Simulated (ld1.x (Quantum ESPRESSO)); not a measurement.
# Scattering properties, ultrasoft potential for Tb

Tb, ultrasoft, made with ld1.x (Quantum ESPRESSO) 7.5 (PBE, scalar-relativistic). Core [Kr], reference 4d10 4f8 5s2 5p6 5d0 6s0 6p0 (charge +3). Waves: 5s (bound): rcut 1.65, rcutus 1.85 bohr; 6s (bound, empty): rcut 1.65, rcutus 1.85 bohr; 5p (bound): rcut 2.40, rcutus 2.65 bohr; 6p (bound, empty): rcut 2.40, rcutus 2.65 bohr; 4d (bound): rcut 0.85, rcutus 0.95 bohr; 5d (bound, empty): rcut 0.85, rcutus 0.95 bohr; 4f (bound): rcut 0.95, rcutus 1.15 bohr; 4f channel at -1.8 Ry: rcut 0.95, rcutus 1.15 bohr. Local part: all-electron potential smoothed inside 1.75 bohr (lloc = -1). Core correction: a·sin(br)/r model core inside 0.95 bohr. Augmentation charge: PSQ, inside the norm-conserving radii.

The phase is arctan(r·u′/u) with u = r·R(r), unwrapped; energies in Ry, scanned from -15 to 5 Ry. A pole is an energy at which the radial function vanishes at the test radius. The pseudo phase is shifted by a multiple of π to meet the all-electron one at the reference energy, and phase errors are pseudo minus all-electron; the curves can meet again beyond the range given. Levels narrower than the energy grid can be missing from the lists of poles.

**Question.** For each channel, where are the poles, and over which energies does the pseudopotential scatter like the atom?

**Answer.**

```json
{"channel": "s", "radius (bohr)": "2.91", "reference energy (Ry)": "-1.68", "poles, all-electron": "-5.58, 0.64", "poles, pseudo": "-5.58, 0.57, 3.77", "unbroken range about the reference energy with phases within 0.05 rad": "below 2.0", "phase error 1 Ry above the reference energy (rad)": "-0.002"}
{"channel": "p", "radius (bohr)": "2.91", "reference energy (Ry)": "-1.27", "poles, all-electron": "-3.76, 1.99", "poles, pseudo": "-6.26, -3.76, 1.66", "unbroken range about the reference energy with phases within 0.05 rad": "-6.0 to 3.2", "phase error 1 Ry above the reference energy (rad)": "-0.029"}
{"channel": "d", "radius (bohr)": "2.91", "reference energy (Ry)": "-1.82", "poles, all-electron": "-1.26, 4.34", "poles, pseudo": "-1.26, 4.40", "unbroken range about the reference energy with phases within 0.05 rad": "the whole range", "phase error 1 Ry above the reference energy (rad)": "+0.000"}
{"channel": "f", "radius (bohr)": "2.91", "reference energy (Ry)": "-2.52", "poles, all-electron": "-2.49, 1.62", "poles, pseudo": "-2.49, 1.62", "unbroken range about the reference energy with phases within 0.05 rad": "below 3.8", "phase error 1 Ry above the reference energy (rad)": "-0.000"}
```

The ghost test of this file was not conclusive. Its overlap operator is not positive definite in a basis up to 400 Ry (lowest eigenvalue p -0.19), so the file is unfit for use: the generalised eigenproblem breaks down once the basis is large enough, and its test numbers describe a broken file.

Phases in the p channel:

```csv
E (Ry),all-electron,pseudo
-15.00,1.475,4.617
-14.04,1.471,4.613
-13.08,1.466,4.609
-12.12,1.461,4.604
-11.16,1.455,4.598
-10.20,1.448,4.592
-9.24,1.440,4.584
-8.28,1.430,4.576
-7.32,1.416,4.568
-6.36,1.396,4.679
-5.40,1.364,1.345
-4.44,1.265,1.252
-3.48,-1.709,-1.713
-2.52,-1.858,-1.862
-1.56,-2.117,-2.118
-0.60,-3.616,-3.644
0.36,-4.482,-4.507
1.32,-4.652,-4.678
2.28,-4.734,-4.767
3.24,-4.801,-4.852
4.20,-4.894,-4.998
```

The calculation behind this took 1.7 s (wall time) on one thread (processor not recorded).
